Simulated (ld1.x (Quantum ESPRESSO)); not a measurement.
**Ce TM: all-electron and pseudo phase curves**

Ce, norm-conserving Troullier–Martins (Kleinman–Bylander form), made with ld1.x (Quantum ESPRESSO) 7.5 (LDA (PZ), scalar-relativistic). Core [Kr] 4d10 5s2, reference 4f1 5p6 5d1 6s2 6p0. Waves: 6s (bound): rc 2.90 bohr; 5p (bound): rc 1.80 bohr; 5d (bound): rc 2.45 bohr; 4f (bound): rc 1.10 bohr. Local part: all-electron potential smoothed inside 1.15 bohr (lloc = -2). Core correction: a·sin(br)/r model core inside 0.75 bohr.

The phase is arctan(r·u′/u) with u = r·R(r), unwrapped; energies in Ry, scanned from -4 to 5 Ry. A pole is an energy at which the radial function vanishes at the test radius. The pseudo phase is shifted by a multiple of π to meet the all-electron one at the reference energy, and phase errors are pseudo minus all-electron; the curves can meet again beyond the range given. Levels narrower than the energy grid can be missing from the lists of poles.

Task: For each channel, where are the poles, and over which energies does the pseudopotential scatter like the atom?

Result:

```tsv
channel	radius (bohr)	reference energy (Ry)	poles, all-electron	poles, pseudo	unbroken range about the reference energy with phases within 0.05 rad	phase error 1 Ry above the reference energy (rad)
s	3.15	-0.29	-2.93, 2.32	-0.92, 2.32	-0.7 to 3.7	+0.030
p	3.15	-1.71	-1.55, 3.45	-1.55, 2.23, 4.73	below 0.2	-0.004
d	3.15	-0.23	0.46	0.46, 4.36	below 1.8	-0.005
f	3.15	-0.41	-0.37, 2.93	-0.37, 2.97	below 4.6	+0.002
```

Note: ghost states, extra bound levels that the all-electron valence spectrum of the same l lacks: s at -132.0 eV, s at -12.8 eV. A true bound ghost makes a file unfit for plane-wave use.

Phases in the d channel:

| E (Ry) | all-electron | pseudo |
| --- | --- | --- |
| -4.00 | 1.405 | 1.405 |
| -3.76 | 1.399 | 1.399 |
| -3.52 | 1.392 | 1.392 |
| -3.28 | 1.385 | 1.385 |
| -3.04 | 1.377 | 1.377 |
| -2.80 | 1.367 | 1.367 |
| -2.56 | 1.355 | 1.355 |
| -2.32 | 1.342 | 1.342 |
| -2.08 | 1.325 | 1.325 |
| -1.84 | 1.304 | 1.304 |
| -1.60 | 1.276 | 1.276 |
| -1.36 | 1.237 | 1.236 |
| -1.12 | 1.177 | 1.176 |
| -0.88 | 1.071 | 1.070 |
| -0.64 | 0.832 | 0.831 |
| -0.40 | 0.087 | 0.086 |
| -0.16 | -0.988 | -0.988 |
| 0.08 | -1.366 | -1.367 |
| 0.32 | -1.516 | -1.518 |
| 0.56 | -1.601 | -1.604 |
| 0.80 | -1.662 | -1.667 |
| 1.04 | -1.714 | -1.722 |
| 1.28 | -1.768 | -1.781 |
| 1.52 | -1.829 | -1.853 |
| 1.76 | -1.911 | -1.959 |
| 2.00 | -2.035 | -2.144 |
| 2.24 | -2.260 | -2.557 |
| 2.48 | -2.731 | -3.405 |
| 2.72 | -3.498 | -4.060 |
| 2.96 | -4.034 | -4.338 |
| 3.20 | -4.287 | -4.474 |
| 3.44 | -4.419 | -4.554 |
| 3.68 | -4.500 | -4.610 |
| 3.92 | -4.554 | -4.652 |
| 4.16 | -4.594 | -4.687 |
| 4.40 | -4.625 | -4.718 |
| 4.64 | -4.650 | -4.749 |
| 4.88 | -4.671 | -4.783 |

The calculation behind this took 2.1 s on one thread (processor not recorded).
